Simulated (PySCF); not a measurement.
An unknown gives this computed stick spectrum. Method: TDDFT PBE0/def2-SVPD, vertical, gas phase, core orbitals frozen in the response (PySCF). Geometries: PBE0-D3(BJ)/def2-SVP, one conformer each. Relativistic effects are left out although some hold elements past zinc.

| state | E (eV) | λ (nm) | f |
| --- | --- | --- | --- |
| S1 | 5.57 | 222.8 | 0.0016 |
| S2 | 6.07 | 204.3 | 0.029 |
| S3 | 6.28 | 197.3 | 0.0036 |
| S4 | 6.74 | 183.9 | 0.0092 |
| S5 | 6.90 | 179.6 | 0.0023 |
| S6 | 6.98 | 177.7 | 0.0048 |
| S7 | 7.32 | 169.4 | 0.019 |
| S8 | 7.41 | 167.3 | 0.043 |
| S9 | 7.50 | 165.4 | 0.015 |
| S10 | 7.83 | 158.3 | 0.069 |

Question: Which structure fits? All have the formula C2H11GeNSi.
A. `CC[SiH2][NH][GeH3]`
B. `C[SiH](C)[NH][GeH3]`
C. `CC[N]([SiH3])[GeH3]`

Answer: C. Its S1, at 5.57 eV, is the lowest among the candidates; the nearest of the others has S1 at 5.84 eV. S1 is HOMO→LUMO (96%). Löwdin shares by element: HOMO nitrogen 53%, silicon 9%, carbon 7% or more, germanium 7% (atoms not listed hold the other 24%); LUMO germanium 24%, silicon 18%, carbon 7% or more, nitrogen 6% (atoms not listed hold the other 45%). At the same level the other candidates give, for their lowest levels:
- `CC[SiH2][NH][GeH3]`: 5.84 eV (f 0.006); 6.26 eV (f 0.017); 6.95 eV (f 0.006); 7.06 eV (f 0.007); 7.30 eV (f 0.008); T1 5.47 eV; HOMO -7.09, LUMO 0.11 eV
- `C[SiH](C)[NH][GeH3]`: 5.91 eV (f 0.007); 6.32 eV (f 0.021); 6.96 eV (f 0.053); 7.04 eV (f 0.014); 7.20 eV (f 0.028); T1 5.57 eV; HOMO -6.98, LUMO 0.23 eV

The values belong to the conformer `[CH3:1][CH2:2][N:3]([SiH3:4])[GeH3:5]`: C1–C2–N3–Si4 -91°.
Triplets come from the Tamm–Dancoff approximation.

Without π bonds the low states are Rydberg-like; a valence basis with one diffuse set may place them up to an eV too high.

Cost: 3 timed runs behind this (TDDFT PBE0/def2-SVPD; inputs of 16 atoms) took 54 to 83 s of wall time each, on one thread of Arm Neoverse V1 or Arm Neoverse V2. The hosts were shared with other jobs.
